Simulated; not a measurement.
Reaction (substitution at a C–Zn bond): `[CH3][Zn][CH2][AlH2]` + `N=CS` → `N=CS[CH2][AlH2]` + `[CH3][ZnH]`

Gas-phase electronic energies from the program, PBE0-D4/def2-TZVP geometries. CCSD(T)/CBS adds triple-zeta CCSD(T) − MP2 to the extrapolated MP2 energy (def2 sets, frozen cores). This one scheme is used for every species. DFT in def2-TZVPP. B3LYP here is the variant with VWN-RPA as its local correlation; programs differ in this. Scalar relativity is left out up to krypton. Each species was taken in one conformer, which may not be the lowest. Close contacts that the SMILES don't draw, and that count in the energies: Al···S 2.51 Å in `N=CS[CH2][AlH2]`.

| level | ΔE (kJ/mol) | difference from CCSD(T)/CBS |
| --- | --- | --- |
| PBE-D4 | 32.6 | -13.0 |
| r2SCAN-D4 | 35.3 | -10.3 |
| PBE0-D4 | 36.4 | -9.2 |
| B3LYP-D4 | 39.5 | -6.1 |
| ωB97X-V | 40.5 | -5.1 |
| ωB97M-V | 39.9 | -5.7 |
| B2PLYP | 47.7 | 2.1 |
| PBE | 38.0 | -7.6 |
| r2SCAN | 36.5 | -9.1 |
| PBE0 | 41.0 | -4.6 |
| B3LYP | 48.3 | 2.7 |
| HF/def2-TZVPP | 51.8 | 6.2 |
| MP2/def2-TZVPP | 48.6 | 3.0 |
| SCS-MP2/def2-TZVPP | 47.8 | 2.2 |
| CCSD/def2-TZVPP | 48.7 | 3.1 |
| CCSD(T)/def2-TZVPP | 45.5 | -0.1 |
| HF/def2-QZVPP | 52.4 | 6.8 |
| MP2/def2-QZVPP | 48.8 | 3.2 |
| SCS-MP2/def2-QZVPP | 48.1 | 2.5 |
| HF/CBS(def2) | 52.5 | 6.9 |
| MP2/CBS(def2) | 48.7 | 3.1 |
| CCSD/CBS(def2) | 48.8 | 3.2 |
| CCSD(T)/CBS | 45.6 | 0 |

Largest T1 diagnostic among the species: 0.014.

The D4 term adds −8.8 kJ/mol with B3LYP and −4.6 kJ/mol with PBE0; it sums over pairs of atoms, weighted by their polarisabilities, and B3LYP, whose exchange is more repulsive, gets the larger term. From PBE to PBE0 (25 % exact exchange), in def2-TZVPP and without D4, ΔE moves by +3.0 kJ/mol. In def2-TZVPP, CCSD(T) changes the Hartree–Fock value by −6.3 kJ/mol (the triples alone add −3.2 kJ/mol) and MP2 changes it by −3.2 kJ/mol.

CCSD(T)/CBS has its own doubt, a few kJ/mol, so smaller differences from it don't rank the levels.

Wall times of runs on species here (6 to 11 atoms): PBE-D4/def2-TZVPP single point (4 runs), 0.9 to 4.2 s each on 2 to 4 threads; B3LYP-D4/def2-TZVPP single point (4 runs), 1.4 to 8.5 s each on 2 to 4 threads; wB97X-V/def2-TZVPP single point (4 runs), 2.5 to 13 s each on 2 to 4 threads; wB97M-V/def2-TZVPP single point (4 runs), 3.4 to 18 s each on 2 to 4 threads; MP2/def2-QZVPP single point, 24 s on 4 threads; CCSD(T)/def2-TZVPP single point (2 runs), 10 s to 2.1 min each on 2 to 4 threads. They ran on various AMD EPYC and Arm Neoverse processors. The hosts were shared, so the times are rough. The program was a development build.
